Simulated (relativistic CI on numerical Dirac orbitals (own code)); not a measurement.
Radial Dirac CI calculation of Es VIII.

Command:

```sh
python run_levels.py task.json out
```

Input:

```
atom Es  Z=99  charge=7  electrons=92
nucleus A=252  rms_radius_fm=5.8505
hamiltonian dirac-coulomb  breit=on  qed=on  c_scale=1
orbitals kli  potential=per-configuration
slater_scale 1
correlation none
mixing on
grid step=0.0125 r_max=32.4
scf mixing=0.4 start=green max_iterations=150 tolerance=2e-08 node_fill=0.05
configurations
  [Rn] 5f6
end
```

Output:

```
SCF 1: [Rn] 5f6
 iter      energy (Ha)   residual   last orbital (Ha)
    1    -33800.943219   4.84e+00     -7.72665
    2    -33924.554010   1.75e+00     -5.35044
    3    -33940.957041   3.34e-01     -4.34226
    4    -33941.511357   2.32e-01     -4.41835
    5    -33941.611735   9.53e-02     -4.35051
    6    -33941.666650   6.12e-03     -4.37938
    7    -33941.665595   1.87e-03     -4.37813
    8    -33941.665399   2.79e-03     -4.37844
    9    -33941.666050   1.41e-04     -4.38072
   10    -33941.666079   1.98e-05     -4.38091
   11    -33941.666078   2.08e-06     -4.38097
   12    -33941.666078   6.73e-07     -4.38097
   13    -33941.666078   1.44e-07     -4.38097
   14    -33941.666078   1.83e-08     -4.38097
orbital energies (Ha): 5p3/2 -13.5276  5d3/2 -9.4073  5d5/2 -8.9047  6s -6.0138  6p1/2 -5.0821  6p3/2 -4.3810  5f5/2 -4.2896  5f7/2 -4.2041
configuration averages (Ha): Dirac-Coulomb, Breit, QED
  5f6                         -33941.666078   49.343535   35.254689
levels: no., configuration, term, J, E (cm-1), weight
   1 5f6                    5D   0                0.0  0.42
   2 5f6                    7F   1             6279.4  0.60
   3 5f6                    7F   2            11814.2  0.75
   4 5f6                    7F   3            16310.6  0.81
   5 5f6                    7F   4            19996.9  0.80
   6 5f6                    7F   5            22837.1  0.74
   7 5f6                    7F   0            23407.5  0.52
   8 5f6                    7F   6            24016.4  0.54
   9 5f6                    5D   1            32273.0  0.41
  10 5f6                    5L   6            33680.8  0.36
  11 5f6                    5G   2            39343.7  0.36
  12 5f6                    5D   2            40266.7  0.63
  13 5f6                    5H   3            41085.2  0.30
  14 5f6                    5L   7            41776.9  0.57
lowest total energy -33857.519459 Ha
end: converged
```
